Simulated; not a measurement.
Consider the substitution at a C–N bond: `C[NH][AlH][SiH3]` + `O[SiH2]N[SiH2]Cl` → `CO[SiH2]N[SiH2]Cl` + `[NH2][AlH][SiH3]`.

Gas-phase electronic energies from the program, PBE0-D4/def2-TZVP geometries. CCSD(T)/CBS adds triple-zeta CCSD(T) − MP2 to the extrapolated MP2 energy (def2 sets, frozen cores). DFT in def2-TZVPP. One conformer a species, not always the lowest.

`C[NH][AlH][SiH3]`:

```xyz
12

C     0.977   -1.506    0.688
N     0.019   -0.638    1.336
Al   -0.873    0.746    0.687
Si   -0.518    1.392   -1.652
H     1.961   -1.474    1.172
H     0.648   -2.552    0.673
H     1.118   -1.196   -0.350
H    -0.131   -0.901    2.300
H    -1.858    1.479    1.693
H     0.470    0.526   -2.358
H    -0.023    2.796   -1.757
H    -1.790    1.329   -2.430
```

`O[SiH2]N[SiH2]Cl`:

Cartesian coordinates in Å:
```
O 1.860 1.586 -0.817
Si 0.463 1.297 -0.004
N -0.365 -0.112 -0.564
Si -0.791 -1.498 0.342
Cl -2.627 -1.334 1.267
H 2.541 0.912 -0.790
H 0.701 1.045 1.440
H -0.334 2.520 -0.238
H -0.763 -0.056 -1.492
H -0.894 -2.670 -0.557
H 0.209 -1.690 1.412
```

`CO[SiH2]N[SiH2]Cl`:

Z-matrix (Å, degrees):
```
C
O 1 1.410
H 1 1.091 2 108.2
H 1 1.095 2 111.2 3 119.2
H 1 1.097 2 111.4 3 -119.1
Si 2 1.635 1 123.6 3 176.3
N 6 1.730 2 113.3 1 58.2
H 6 1.488 2 111.2 1 -60.1
H 6 1.477 2 104.1 1 178.3
Si 7 1.709 6 127.0 2 60.7
H 7 1.010 6 115.6 2 -107.6
Cl 10 2.066 7 112.7 6 -92.2
H 10 1.478 7 107.9 6 25.7
H 10 1.479 7 110.8 6 149.8
```

`[NH2][AlH][SiH3]`:

```xyz
9

N    -1.350    0.986    1.059
Al   -0.914   -0.017   -0.330
Si    1.434   -0.679   -0.563
H    -0.705    1.306    1.764
H    -2.280    1.319    1.262
H    -2.078   -0.417   -1.330
H     1.591   -2.163   -0.551
H     2.285   -0.137    0.537
H     2.017   -0.198   -1.849
```

(1) Is it downhill or uphill in electronic energy at CCSD(T)/CBS, and by how much? (Estimate.)

(2) What do these levels give: ωB97X-V, PBE0, HF/def2-TZVPP, SCS-MP2/def2-TZVPP, HF/CBS(def2), CCSD/CBS(def2)? (Best estimate.)

Largest T1 diagnostic among the species: 0.013.

## Answers

(1) The calculation gave: Uphill: ΔE = +12.0 kJ/mol.

(2) Computed: ωB97X-V 8.2, PBE0 14.5, HF/def2-TZVPP 4.8, SCS-MP2/def2-TZVPP 11.8, HF/CBS(def2) 4.6, CCSD/CBS(def2) 11.4 kJ/mol.

The D4 term adds −3.2 kJ/mol with B3LYP and −2.1 kJ/mol with PBE0; it sums over pairs of atoms, weighted by their polarisabilities, and B3LYP, whose exchange is more repulsive, gets the larger term. In def2-TZVPP, CCSD(T) changes the Hartree–Fock value by +7.1 kJ/mol (the triples alone add +0.6 kJ/mol) and MP2 changes it by +9.2 kJ/mol.

B3LYP here is the variant with VWN-RPA as its local correlation; programs differ in this.

Wall-clock times of runs on species here (9 to 14 atoms): PBE0-D4/def2-TZVPP single point (4 runs), 2.2 to 3.6 s each on 2 to 4 threads, plus one NVIDIA H100 GPU for one of the runs; wB97X-V/def2-TZVPP single point (4 runs), 5.5 to 7 s each on 2 to 4 threads, plus one NVIDIA H100 GPU for one of the runs; CCSD(T)/def2-TZVPP single point (4 runs), 8.5 to 99 s each on 2 to 4 threads, plus one NVIDIA H100 GPU for one of the runs; PBE0-D4/def2-TZVP relaxation (4 runs), 23 s to 2 min each on 2 to 4 threads, plus one NVIDIA H100 GPU for one of the runs; PBE0-D4/def2-TZVP vibrational analysis (2 runs), 72 s to 2.3 min each on 2 to 4 threads. They ran on various AMD EPYC and Intel Xeon processors. The hosts and some GPUs were shared, and the program was a development build.
